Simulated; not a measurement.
Values are calculated unless marked as measured or tabulated.
Problem. Excited configurations of the radium ion Ra29+: one electron is placed in a higher orbital outside [Kr] 4d10 4f12. The ground configuration is [Kr] 4d10 4f13. Code: a radial shooting solver on a logarithmic mesh with Libxc functionals. Model: Dirac Kohn-Sham, BLYP, spin-unpolarised, spherical densities, finite nucleus; open shells are shared between the two j in proportion to 2j + 1; Fermi nuclear charge, rms radius 5.7211 fm. Excitation = E - E(ground); binding = E(ion) - E, where the ion is the core of charge +30; n* = 30/sqrt(2 binding) in atomic units. These energies are relativistic, and a one-electron ion of charge +30 with no core already has n* below n in this formula (Dirac formula, point nucleus, mean over j: 5p 4.987, 5f 4.997, 6d 5.993, 6f 5.996, 7s 6.978, 7p 6.986, 7d 6.993, 7f 6.996). The quantum defect is therefore taken as that value minus n*, so that it holds no relativistic shift of the bare ion. Eigenvalue and <r> are those of j = l + 1/2.

| outer orbital | excitation (eV) | binding (eV) | n* | quantum defect | eigenvalue (eV) | <r> (bohr) |
|---|---|---|---|---|---|---|
| 5p | 218.91 | 865.26 | 3.762 | 1.226 | -828.94 | 0.7117 |
| 5f | 465.56 | 618.61 | 4.449 | 0.548 | -602.92 | 0.7982 |
| 6d | 611.06 | 473.11 | 5.087 | 0.906 | -462.71 | 1.220 |
| 6f | 673.05 | 411.12 | 5.458 | 0.539 | -402.79 | 1.300 |
| 7s | 692.68 | 391.49 | 5.593 | 1.386 | -385.20 | 1.576 |
| 7d | 755.07 | 329.11 | 6.100 | 0.893 | -322.08 | 1.792 |
| 7f | 790.96 | 293.21 | 6.462 | 0.533 | -287.41 | 1.904 |

Estimate the row for 7p.

Solution. excitation (eV) 719.75; binding (eV) 364.43; n* 5.797; quantum defect 1.190; eigenvalue (eV) -353.18; <r> (bohr) 1.698. The Delta-SCF ionisation energy is 1084.2 eV (NIST Atomic Spectra Database: 1040 eV, theoretical). Self-interaction in the functional shifts the binding energies and quantum defects, so they are the method's values and not measured ones. Spin polarisation and multiplet splitting are left out, so open shells lie too high by an amount that depends on their filling. Sharing an open shell by 2j + 1 raises it above the true ground level by a part of the spin-orbit splitting, which enters the differences from NIST.

Beside tabulated values, note that spin-unpolarised runs miss the spin-polarisation part of the exchange energy of open shells.

Time and hardware: 10 timed runs behind this needed 0.13 to 0.19 s of wall time each (median 0.15 s), on one thread (processor not recorded).
